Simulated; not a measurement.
Neutral curium inside a hard spherical wall (all orbitals vanish at R), configuration held at [Rn] 5f7 6d1 7s2 and not refilled when levels cross. Calculated with a radial shooting solver on a logarithmic mesh with Libxc functionals: scalar-relativistic Kohn-Sham, LDA (Slater exchange, Perdew-Wang correlation), spin-polarised, spherical densities, point nucleus; open shells are filled with parallel spins first (spin-orbit coupling, left out, can overturn this in heavy ions). Eigenvalues in eV for spin up, with the zero of energy where the potential of the charges vanishes at infinity; a dash marks a level that is unbound or too diffuse for the functional's potential to be trusted. A positive occupied level is held by the wall or, in an anion where self-interaction has pushed it up, behind a barrier. The pressure on the wall is -dE/dV.

R (bohr) = free: E (hartree) -31210.6345; kinetic (hartree) 37484.333; e(6p) -27.079; e(5f) -8.193; e(7s) -4.962; e(6d) -2.595; e(7p, empty) -1.274; e(7d, empty) -; pressure (GPa) 0
R (bohr) = 15: E (hartree) -31210.6345; kinetic (hartree) 37484.333; e(6p) -27.078; e(5f) -8.192; e(7s) -4.961; e(6d) -2.594; e(7p, empty) -1.263; e(7d, empty) 1.176; pressure (GPa) < 0.0001
R (bohr) = 10: E (hartree) -31210.6328; kinetic (hartree) 37484.350; e(6p) -26.962; e(5f) -8.074; e(7s) -4.873; e(6d) -2.491; e(7p, empty) -0.976; e(7d, empty) 3.021; pressure (GPa) 0.0411
R (bohr) = 6: E (hartree) -31210.5319; kinetic (hartree) 37484.928; e(6p) -24.939; e(5f) -5.981; e(7s) -2.662; e(6d) -0.481; e(7p, empty) 3.323; e(7d, empty) 13.496; pressure (GPa) 6.91
R (bohr) = 4: E (hartree) -31209.6527; kinetic (hartree) 37488.844; e(6p) -19.054; e(5f) 0.585; e(7s) 9.204; e(6d) 7.248; e(7p, empty) 22.407; e(7d, empty) 44.706; pressure (GPa) 187
R (bohr) = 3.5: E (hartree) -31208.6788; kinetic (hartree) 37493.065; e(6p) -14.865; e(5f) 5.333; e(7s) 19.844; e(6d) 13.330; e(7p, empty) 37.770; e(7d, empty) 66.219; pressure (GPa) 546
R (bohr) = 3: E (hartree) -31206.3589; kinetic (hartree) 37502.756; e(6p) -6.729; e(5f) 14.078; e(7s) 41.681; e(6d) 25.232; e(7p, empty) 67.068; e(7d, empty) 104.39; pressure (GPa) 1860
R (bohr) = 2.5: E (hartree) -31200.1417; kinetic (hartree) 37526.949; e(6p) 11.319; e(5f) 31.245; e(7s) 90.438; e(6d) 51.279; e(7p, empty) 127.93; e(7d, empty) 178.67; pressure (GPa) 7570
R (bohr) = 2: E (hartree) -31180.8040; kinetic (hartree) 37596.083; e(6p) 59.161; e(5f) 68.263; e(7s) 211.23; e(6d) 117.37; e(7p, empty) 269.96; e(7d, empty) 341.86; pressure (GPa) 39700

Time and hardware: 9 timed runs behind this took 0.41 to 0.53 s of wall time each (median 0.46 s), on one thread (processor not recorded).
